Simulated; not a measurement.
## Ge29H34(Cl)2 nanodot, groups spread as far apart as possible (charge 0, multiplicity 1)

Calculation: PBE-D3(BJ)/def2-SVP.

```json
{
  "HOMO": "-5.93 eV",
  "dipole_moment": "1.54 D",
  "LUMO": "-2.53 eV",
  "HOMO–LUMO gap": "3.40 eV",
  "vertical ionisation energy (Delta-SCF)": "7.26 eV",
  "total_energy": "-61157.5716 Ha"
}
```

```xyz
65

Ge     0.0000     0.0000    -0.0227
Ge    -1.4032    -1.4032     1.4296
Ge    -1.4268     1.4268    -1.4315
Ge     1.4268    -1.4268    -1.4315
Ge     1.4032     1.4032     1.4296
Ge    -2.7925    -2.7924    -0.0470
Ge    -2.8391    -0.0051    -2.8528
Ge    -2.8434     0.0090     2.8350
Ge    -2.8382     2.8382     0.0087
Ge    -0.0051    -2.8391    -2.8528
Ge     0.0090    -2.8434     2.8350
Ge     0.0051     2.8391    -2.8528
Ge    -0.0090     2.8434     2.8350
Ge     2.8382    -2.8382     0.0087
Ge     2.8391     0.0051    -2.8528
Ge     2.8434    -0.0090     2.8350
Ge     2.7925     2.7925    -0.0471
Ge    -4.2683    -1.5180    -1.5421
Ge    -4.2569     1.5118     1.5088
Ge    -1.5180    -4.2683    -1.5421
Ge    -1.5212    -1.5211    -4.2633
Ge    -1.5254     1.5254     4.2459
Ge    -1.5117     4.2569     1.5088
Ge     1.5117    -4.2569     1.5088
Ge     1.5254    -1.5254     4.2459
Ge     1.5211     1.5211    -4.2634
Ge     1.5180     4.2683    -1.5421
Ge     4.2569    -1.5118     1.5088
Ge     4.2683     1.5180    -1.5421
H     -3.7347     0.9035    -3.7541
H     -3.7274    -0.9196     3.7230
H     -3.7330     3.7330    -0.9072
H      0.9034    -3.7347    -3.7541
H     -0.9196    -3.7274     3.7230
H     -0.9035     3.7347    -3.7541
H      0.9196     3.7274     3.7230
H      3.7330    -3.7330    -0.9072
H      3.7347    -0.9035    -3.7541
H      3.7274     0.9196     3.7230
H     -4.9204    -2.5354    -2.5258
H     -5.3959    -0.7822    -0.7729
H     -5.3692     0.7496     0.7394
H     -4.9471     2.5021     2.4960
H     -2.5355    -4.9203    -2.5258
H     -0.7822    -5.3959    -0.7729
H     -2.5147    -2.5147    -4.9398
H     -0.7627    -0.7627    -5.3857
H     -2.5212     2.5212     4.9163
H     -0.7711     0.7711     5.3743
H     -2.5020     4.9472     2.4960
H     -0.7496     5.3692     0.7393
H      0.7496    -5.3692     0.7393
H      2.5021    -4.9472     2.4960
H      0.7711    -0.7711     5.3743
H      2.5212    -2.5212     4.9163
H      0.7627     0.7627    -5.3857
H      2.5147     2.5147    -4.9398
H      0.7822     5.3959    -0.7729
H      2.5355     4.9203    -2.5259
H      4.9472    -2.5021     2.4960
H      5.3692    -0.7496     0.7393
H      5.3959     0.7822    -0.7729
H      4.9203     2.5354    -2.5259
Cl    -4.0394    -4.0393     1.3024
Cl     4.0394     4.0393     1.3023
```
Charge 0, spin multiplicity 1.
